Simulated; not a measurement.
Results at the PBE0-D4/def2-TZVP geometry: HOMO energy (PBE/def2-TZVPP) -5.91 eV; LUMO energy (PBE/def2-TZVPP) -3.36 eV; size of the dipole moment (PBE/def2-TZVPP) 1.19 D.

Problem. Which molecule gave them?
A. `CC1[SiH2]B1F`
B. `[InH2][B]1CO1`
C. `B[Si@@H]1C[C@H]1F`
D. `[SiH3][NH][SbH2]`

Solution. C. The others give `[InH2][B]1CO1`: -6.22, -2.72, 0.97; `CC1[SiH2]B1F`: -5.68, -2.16, 1.44; `[SiH3][NH][SbH2]`: -5.98, -1.68, 1.39.

Wall times of runs on species here: PBE0-D4/def2-TZVP vibrational analysis (2 runs), 2.4 to 2.7 min each. They ran on 2 threads of Arm Neoverse V1. Shared hosts; development build.
